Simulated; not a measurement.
Calculated with an electronic-structure code (gas phase, PBE0-D4/def2-TZVP geometries, no zero-point term in ΔE). CBS: MP2 limit from def2 TZ/QZ plus the TZ coupled-cluster correction, frozen cores. This one scheme is used for every species. Functionals use def2-TZVPP. B3LYP here is the variant with VWN-RPA as its local correlation; programs differ in this. For As outer-core shells are correlated without core-valence functions, which leaves a few kJ/mol of doubt a bond. Scalar relativity is left out up to krypton. One conformer a species, not always the lowest.

Reaction (ligand exchange at the Si–O bond): `OCO[SiH3]` + `O[AsH2]` → `O[AsH][SiH3]` + `OCO`

`OCO[SiH3]`:

Cartesian coordinates in Å:
```
O 2.067 1.007 -0.203
C 0.998 0.176 -0.475
O -0.033 0.393 0.455
Si -1.513 -0.322 0.380
H 2.396 0.798 0.676
H 1.291 -0.886 -0.443
H 0.665 0.430 -1.487
H -2.284 0.194 1.533
H -2.196 0.014 -0.899
H -1.391 -1.805 0.464
```

`O[AsH2]`:

Z-matrix (Å, degrees):
```
As
O 1 1.802
H 1 1.527 2 95.9
H 1 1.527 2 95.9 3 91.9
H 2 0.960 1 107.7 3 134.2
```

`O[AsH][SiH3]`:

```xyz
8

O    -1.572    1.123   -0.189
As   -0.521    0.052   -1.208
Si    1.061   -0.365    0.511
H    -1.932    1.806   -0.760
H    -1.255   -1.257   -0.908
H     1.888   -1.529    0.092
H     0.394   -0.657    1.805
H     1.936    0.827    0.657
```

`OCO`:

Cartesian coordinates in Å:
```
O 0.765 0.487 -0.814
C 0.224 -0.231 0.254
O -1.160 -0.080 0.366
H 0.376 0.149 -1.626
H 0.750 0.133 1.143
H 0.388 -1.309 0.149
H -1.343 0.851 0.528
```

Task: Is it downhill or uphill in electronic energy at CCSD(T)/CBS, and by how much? (An estimate is asked.)

Result: Computed: Uphill: ΔE = +51.0 kJ/mol.

Task: What do these levels give: PBE-D4, r2SCAN-D4, ωB97X-V, B3LYP, SCS-MP2/def2-TZVPP, MP2/def2-QZVPP? (Best estimate.)

Result: The calculation gave: PBE-D4 32.9, r2SCAN-D4 48.1, ωB97X-V 52.5, B3LYP 53.1, SCS-MP2/def2-TZVPP 60.4, MP2/def2-QZVPP 54.8 kJ/mol.

Largest T1 diagnostic among the species: 0.012.

In def2-TZVPP, CCSD(T) changes the Hartree–Fock value by −20.0 kJ/mol (the triples alone add −2.8 kJ/mol) and MP2 changes it by −17.9 kJ/mol. From PBE to PBE0 (25 % exact exchange), in def2-TZVPP and without D4, ΔE moves by +5.8 kJ/mol.

Wall times of runs on species here (5 to 10 atoms): PBE-D4/def2-TZVPP single point (4 runs), 1.1 to 3.2 s each on 2 threads; CCSD(T)/def2-QZVPP single point, 3.1 s on one NVIDIA H100 GPU, with 2 threads; r2SCAN-D4/def2-TZVPP single point (4 runs), 1.9 to 6 s each on 2 threads; PBE0-D4/def2-TZVP relaxation (4 runs), 6 to 27 s each on 2 threads; MP2/def2-QZVPP single point (3 runs), 6.5 to 26 s each on 2 threads; PBE0-D4/def2-TZVP vibrational analysis (3 runs), 28 s to 2.4 min each on 2 threads. They ran on AMD EPYC 7R13 or Arm Neoverse V1. The hosts and some GPUs were shared, and the program was a development build.
